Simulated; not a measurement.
Program: an electronic-structure code. Geometries: PBE0-D4/def2-TZVP. ΔE: electronic, gas phase. CCSD(T)/CBS is the MP2 limit (def2-TZVPP, def2-QZVPP) plus CCSD(T) − MP2 in def2-TZVPP, frozen cores. Functionals use def2-TZVPP. B3LYP here is the variant with VWN-RPA as its local correlation; programs differ in this. Scalar relativity is left out up to krypton. One conformer a species, not always the lowest.

Reaction (formal exchange of groups at a Zn–C bond): `[ZnH][C]1=C[SiH2]1` + `CCOCF` → `FC[O][ZnH]` + `CCC1=C[SiH2]1`

`[ZnH][C]1=C[SiH2]1`:

Cartesian coordinates in Å:
```
Zn 0.357 -0.339 -2.208
C -0.087 -0.007 -0.379
C -1.069 0.414 0.425
Si 0.379 0.004 1.405
H 0.781 -0.628 -3.658
H -2.087 0.756 0.276
H 0.460 -1.255 2.182
H 1.266 1.055 1.958
```

`CCOCF`:

Cartesian coordinates in Å:
```
C 0.760 1.284 0.999
C -0.121 0.155 0.533
O 0.204 -0.138 -0.819
C -0.446 -1.219 -1.330
F -1.790 -0.953 -1.529
H 0.598 2.174 0.388
H 1.813 1.007 0.932
H 0.532 1.534 2.038
H -1.179 0.429 0.606
H 0.037 -0.745 1.143
H -0.402 -2.086 -0.656
H -0.006 -1.442 -2.304
```

`FC[O][ZnH]`:

```xyz
7

F    -1.160   -0.485    0.397
C    -0.696    0.653   -0.329
O     0.642    0.597   -0.417
Zn    1.350   -0.861    0.394
H    -1.194    0.590   -1.305
H    -1.054    1.519    0.242
H     2.112   -2.012    1.017
```

`CCC1=C[SiH2]1`:

Cartesian coordinates in Å:
```
C 1.050 -1.147 1.149
C -0.270 -0.974 0.416
C -0.371 0.294 -0.343
C 0.389 1.366 -0.571
Si -1.196 1.498 -1.421
H 1.076 -2.093 1.693
H 1.889 -1.135 0.450
H 1.206 -0.339 1.869
H -1.111 -1.021 1.118
H -0.437 -1.805 -0.280
H 1.377 1.694 -0.272
H -2.281 2.381 -0.924
H -1.320 1.283 -2.885
```

| level | ΔE (kJ/mol) |
| --- | --- |
| B3LYP | -91.8 |
| HF/def2-QZVPP | -100.8 |

**Question.** What does CCSD(T)/CBS give? (An estimate is asked.)

**Answer.** The program gave: -98.8 kJ/mol. The listed levels differ from it by 7.0, -2.0 kJ/mol.

Largest T1 diagnostic among the species: 0.016.

The D4 term adds −3.2 kJ/mol with B3LYP and −1.8 kJ/mol with PBE0; it sums over pairs of atoms, weighted by their polarisabilities, and B3LYP, whose exchange is more repulsive, gets the larger term.

CCSD(T)/CBS has its own doubt, a few kJ/mol, so smaller differences from it don't rank the levels.

Wall times of runs on species here (7 to 13 atoms): PBE0-D4/def2-TZVPP single point (4 runs), 1.9 to 3.4 s each; MP2/def2-QZVPP single point (2 runs), 17 to 31 s each; PBE0-D4/def2-TZVP relaxation (4 runs), 18 to 27 s each; PBE0-D4/def2-TZVP vibrational analysis, 1.7 min; CCSD(T)/def2-TZVPP single point (2 runs), 2.2 to 3.3 min each. They ran on 4 threads of Arm Neoverse V1 or Arm Neoverse V2. The hosts were shared, so the times are rough. The program was a development build.
